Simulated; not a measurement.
Coupled-cluster run, C₃H₃FZn (`F[C]1=C[CH2][Zn]1`).

```yaml
crystal:
  periodic: [false, false, false]
  atoms:
    - {symbol: F, position_ang: [0.804532, 1.885892, 1.553744]}
    - {symbol: C, position_ang: [0.312601, 1.217227, 0.515485]}
    - {symbol: C, position_ang: [0.216505, -0.125344, 0.480261]}
    - {symbol: C, position_ang: [-0.357475, -0.775239, -0.748629]}
    - {symbol: Zn, position_ang: [-0.479092, 1.178044, -1.298347]}
    - {symbol: H, position_ang: [0.548722, -0.730291, 1.327418]}
    - {symbol: H, position_ang: [0.342195, -1.403063, -1.299325]}
    - {symbol: H, position_ang: [-1.295889, -1.304425, -0.586409]}
basis:
  gaussian: {orbitals: def2-SVP}
correlation: {method: ccsd_t, frozen_orbitals: {C: 1, F: 1, H: 0, Zn: 9}}
```

```sh
$ dft run in.yaml --threads 4 --pin off --events-out ev --progress --plain --max-ram 10444MiB
```

The program prints (abridged):

```
Functional definition: HF
1021 factors; integrals over basis functions are off by at most 1.5e-3 eV
mean field evaluation 1: about -54203.2555 eV, gradient 3.2e1 eV
mean field evaluation 2: about -54203.3872 eV, gradient 3.2e1 eV
mean field evaluation 4: about -54206.3184 eV, gradient 4.5e0 eV
mean field evaluation 8: about -54206.4119 eV, gradient 3.8e-1 eV
mean field -54206.41336624 eV, -1992.0489487826 hartree, gradient 3.1e-6 eV, S^2 0.000000; 0 other end points of the search recorded, 0 dependent functions left out
13 core orbitals not correlated: weight in the atoms' cores, before any rotation towards them, 1.000 or more for the frozen orbitals, at most 0.000 for the correlated occupied ones
reference -54206.41336624 eV, -1992.0489487826 hartree; 17, 17 occupied and 72, 72 virtual orbitals, 1021 factors
second order -24.18874626 eV of doubles, -0.00000000 eV of singles
cycle   1  -23.47754881 eV  change    7.1e-1 eV  update   1.3e-1
cycle   2  -24.16394331 eV  change   -6.9e-1 eV  update   4.6e-2
cycle   3  -24.33218069 eV  change   -1.7e-1 eV  update   2.7e-2
cycle   4  -24.31701329 eV  change    1.5e-2 eV  update   8.7e-3
cycle   5  -24.31103201 eV  change    6.0e-3 eV  update   4.7e-3
cycle   6  -24.31168203 eV  change   -6.5e-4 eV  update   1.5e-3
cycle   7  -24.31139107 eV  change    2.9e-4 eV  update   7.7e-4
cycle   8  -24.31102259 eV  change    3.7e-4 eV  update   3.3e-4
cycle   9  -24.31103596 eV  change   -1.3e-5 eV  update   1.6e-4
cycle  10  -24.31110514 eV  change   -6.9e-5 eV  update   9.2e-5
cycle  11  -24.31103470 eV  change    7.0e-5 eV  update   3.8e-5
cycle  12  -24.31106096 eV  change   -2.6e-5 eV  update   1.8e-5
cycle  13  -24.31107256 eV  change   -1.2e-5 eV  update   5.0e-6
perturbative correction -0.85445696 eV, -0.0314007143 hartree
Total energy: -54231.57889576 eV, -1992.9737649347 hartree
```

It took 2.9 s on 4 threads of an Intel Xeon 6975P-C on a shared host, with 0.46 GiB of host memory at the peak.

MP2 recovers 96.1 % of the CCSD(T) correlation energy and the triples give 3.4 %; T1 = 0.0180.
